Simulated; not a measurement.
Problem. The mean radii <r> (bohr) of the occupied orbitals of an atom or ion are listed with their occupations. Method: Dirac Kohn-Sham, BLYP, spin-unpolarised, spherical densities, finite nucleus; Fermi nuclear charge, rms radius of each element as measured or else 0.836 A^(1/3) + 0.57 fm; computed with a radial shooting solver on a logarithmic mesh with Libxc functionals.

| orbital | occ. | <r> |
|---|---|---|
| 1s1/2 | 2 | 0.009320 |
| 2s1/2 | 2 | 0.03817 |
| 2p1/2 | 2 | 0.02927 |
| 2p3/2 | 4 | 0.04324 |
| 3s1/2 | 2 | 0.1017 |
| 3p1/2 | 2 | 0.09355 |
| 3p3/2 | 4 | 0.1184 |
| 3d3/2 | 4 | 0.1008 |
| 3d5/2 | 6 | 0.1074 |
| 4s1/2 | 2 | 0.2182 |
| 4p1/2 | 2 | 0.2132 |
| 4p3/2 | 4 | 0.2582 |
| 4d3/2 | 4 | 0.2492 |
| 4d5/2 | 6 | 0.2609 |
| 4f5/2 | 6 | 0.2398 |
| 4f7/2 | 8 | 0.2452 |
| 5s1/2 | 2 | 0.4292 |
| 5p1/2 | 2 | 0.4342 |
| 5p3/2 | 4 | 0.5199 |
| 5d3/2 | 4 | 0.5445 |
| 5d5/2 | 6 | 0.5684 |
| 6s1/2 | 2 | 0.8319 |
| 6p1/2 | 1 | 0.8669 |
| 5f5/2 | 6 | 0.6294 |
| 5f7/2 | 8 | 0.6421 |
| 6p3/2 | 3 | 1.021 |

Name the element and its charge.

Solution. Z = 115, moscovium, charge +17: Mc17+ in [Hg] 5f14 6p(1/2: 1, 3/2: 3). The 1s radius gives Z: for a bare nucleus <r> = (2 gamma + 1)/(2Z) with gamma = sqrt(1 - (Z/c)^2), 0.009077 bohr for Z = 115, and screening makes it slightly larger (0.009320 here). The occupations add up to 98, and the charge is Z minus that.

Cost: the calculation behind this needed 0.14 s of wall time on one thread (processor not recorded).
